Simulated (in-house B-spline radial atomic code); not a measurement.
A calculation on Ra⁶⁺: its settings, and results tabulated from the run. Method: scalar-relativistic (X2C) TPSSh, spin-polarised, spherical fractional occupations, exact exchange averaged over the configuration, Fermi nucleus of rms radius 5.7211 fm. Calculated with a radial B-spline atomic code at the basis-set limit.

Command:
```bash
python run_scf.py task.json out
```
Settings (nuclear radius in fm, mass in u):
```
Z                88
configuration    [Xe] 4f14 5d10 6s2 6p2
hamiltonian      x2c
method           tpssh
spin_polarised   True
nucleus          fermi
rms_radius       5.7211
atomic_mass      226.02541
speed_of_light   137.035999084
exact_exchange   averaged over the configuration
```

Output (hartree, bohr):
```
 radial grid: 68 intervals, B-splines of order 8, outer radius 28.6567 bohr

 iter        energy (Eh)    residual
    1      -24972.584996    1.53e-01
    2      -24972.591847    2.39e-03
    3      -24972.591877    8.14e-04
    4      -24972.591878    3.62e-04
    5      -24972.591878    3.21e-05
    6      -24972.591878    2.57e-06
    7      -24972.591878    1.58e-06
    8      -24972.591878    4.99e-07

 total energy                    -24972.59188
 kinetic                           29923.4807
 electron-nucleus                 -63704.2460
 Hartree                            9252.8152
 exact exchange                      -43.8707
 exchange-correlation               -400.7709

 orbital      occ     eigenvalue          <r>       <r^2>       <1/r>       r_max
 1s up      1.000     -3818.2222    0.0136483 0.000267125     129.473     0.00773
 1s down    1.000     -3818.2185    0.0136483 0.000267125     129.473     0.00773
 2s up      1.000      -704.0942    0.0602137  0.00436672     30.7886     0.05142
 2s down    1.000      -704.0930    0.0602137  0.00436672     30.7886     0.05142
 2p up      3.000      -597.7662    0.0556127  0.00380534     23.3462     0.04282
 2p down    3.000      -597.7635    0.0556128  0.00380535     23.3462     0.04282
 3s up      1.000      -176.8886     0.157124   0.0284064     10.9348       0.146
 3s down    1.000      -176.8865     0.157124   0.0284064     10.9347       0.146
 3p up      3.000      -146.7819     0.159947   0.0297991     8.99094       0.147
 3p down    3.000      -146.7793     0.159948   0.0297992     8.99086       0.147
 3d up      5.000      -117.0090     0.146234   0.0250159     8.19259      0.1203
 3d down    5.000      -117.0068     0.146233   0.0250159     8.19259      0.1203
 4s up      1.000       -45.4467     0.343767    0.133509     4.57915      0.3265
 4s down    1.000       -45.4432      0.34377    0.133509     4.57895      0.3265
 4p up      3.000       -35.5064       0.3671     0.15321     3.88584      0.3455
 4p down    3.000       -35.5026     0.367095    0.153202     3.88576      0.3455
 4d up      5.000       -24.3463     0.384145    0.170049     3.45433      0.3506
 4d down    5.000       -24.3426     0.384112    0.170016     3.45456      0.3506
 5s up      1.000       -11.4017     0.733382    0.601212     1.95437      0.6907
 5s down    1.000       -11.3902     0.733581    0.601458     1.95348       0.691
 5p up      3.000        -8.4043     0.822388    0.759169     1.65127      0.7632
 5p down    3.000        -8.3935     0.821941    0.757926     1.65134      0.7635
 4f up      7.000       -12.5378     0.387774    0.177234     3.08541      0.3083
 4f down    7.000       -12.5336      0.38771    0.177169      3.0858      0.3083
 5d up      5.000        -4.9649     0.986277     1.10485     1.33476      0.8782
 5d down    5.000        -4.9475     0.981277     1.09216     1.34042      0.8775
 6s up      1.000        -3.5409      1.58459     2.78477    0.840521       1.488
 6s down    1.000        -3.4444      1.57575     2.75945    0.849725       1.476
 6p up      2.000        -2.7463      1.83366     3.73124    0.706348       1.718
```

Run time, properties included: 0.73 s on 1 thread of Intel(R) Xeon(R) Platinum 8488C (shared host).

One-electron X2C: radii and densities carry no picture-change correction, so inner-shell <1/r> comes out high (for 1s by about 2 % at Z = 33, 5 % at 54, 10 % at 75, 30 % at 118) and <r> low.
